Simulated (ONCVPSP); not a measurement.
astatine (At) ONCV: all-electron and pseudo phase curves

ONCVPSP 4.0.1 input, shortened (lines: element, Z, core and valence counts, functional; n l f; lmax; l rc ep ncon nbas qcut; lloc lpopt rc5 dvloc0; l nproj debl; icmod fcfact rcfact), PW91, scalar-relativistic:

```
  At 85.00   12    3  -109134      upf
    1    0    2.00
    2    0    2.00
    2    1    6.00
    3    0    2.00
    3    1    6.00
    3    2   10.00
    4    0    2.00
    4    1    6.00
    4    2   10.00
    4    3   14.00
    5    0    2.00
    5    1    6.00
    5    2   10.00
    6    0    2.00
    6    1    4.75
    2
    0    1.55    0.00    4    8    3.50
    1    2.30    0.00    4    7    4.00
    2    1.85    0.00    4    9    7.00
    4    5    1.25    0.00
    0    2    1.00
    1    3    0.80
    2    2    3.50
    4    0.60    0.00
```

The phase is arctan(r·R′/R) of the radial function R(r), unwrapped; energies in Ha, scanned from -3 to 5 Ha. A pole is an energy at which the radial function vanishes at the test radius. The pseudo phase is shifted by a multiple of π to meet the all-electron one at the reference energy, and phase errors are pseudo minus all-electron; the curves can meet again beyond the range given. Levels narrower than the energy grid can be missing from the lists of poles.

```json
{"channel": "s", "radius (bohr)": "1.57", "reference energy (Ha)": "-0.79", "poles, all-electron": "4.25", "poles, pseudo": "4.29", "unbroken range about the reference energy with phases within 0.05 rad": "the whole range", "phase error 1 Ha above the reference energy (rad)": "+0.000"}
{"channel": "p", "radius (bohr)": "2.33", "reference energy (Ha)": "-0.32", "poles, all-electron": "1.06", "poles, pseudo": "1.06", "unbroken range about the reference energy with phases within 0.05 rad": "the whole range", "phase error 1 Ha above the reference energy (rad)": "-0.000"}
{"channel": "d", "radius (bohr)": "1.88", "reference energy (Ha)": "-1.54", "poles, all-electron": "-1.23", "poles, pseudo": "-1.23", "unbroken range about the reference energy with phases within 0.05 rad": "the whole range", "phase error 1 Ha above the reference energy (rad)": "+0.001"}
```

Note: ghosts flagged at negative energy: s at -154.3 eV; GHOST(+) flagged for p at 21.0 eV. A true bound ghost makes a file unfit for plane-wave use.

Phases in the s channel:

```csv
E (Ha),all-electron,pseudo
-2.98,1.062,1.066
-2.76,1.013,1.015
-2.54,0.952,0.954
-2.32,0.876,0.878
-2.10,0.780,0.781
-1.88,0.657,0.658
-1.66,0.498,0.499
-1.44,0.297,0.297
-1.22,0.057,0.057
-1.00,-0.202,-0.202
-0.78,-0.449,-0.449
-0.56,-0.660,-0.660
-0.34,-0.828,-0.828
-0.12,-0.959,-0.959
0.10,-1.061,-1.061
0.32,-1.141,-1.141
0.54,-1.204,-1.204
0.76,-1.256,-1.256
0.98,-1.300,-1.300
1.20,-1.336,-1.336
1.42,-1.367,-1.367
1.64,-1.394,-1.393
1.86,-1.417,-1.417
2.08,-1.438,-1.438
2.30,-1.457,-1.456
2.52,-1.473,-1.473
2.74,-1.489,-1.488
2.96,-1.503,-1.502
3.18,-1.516,-1.515
3.40,-1.528,-1.527
3.62,-1.540,-1.539
3.84,-1.551,-1.550
4.06,-1.562,-1.560
4.28,-1.572,-1.570
4.50,-1.582,-1.580
4.72,-1.592,-1.589
4.94,-1.601,-1.599
```

Timing: the ONCVPSP run behind this took 9.2 s of wall time on one thread (processor not recorded). Command: `oncvpsp.x < At.dat > At.out`.
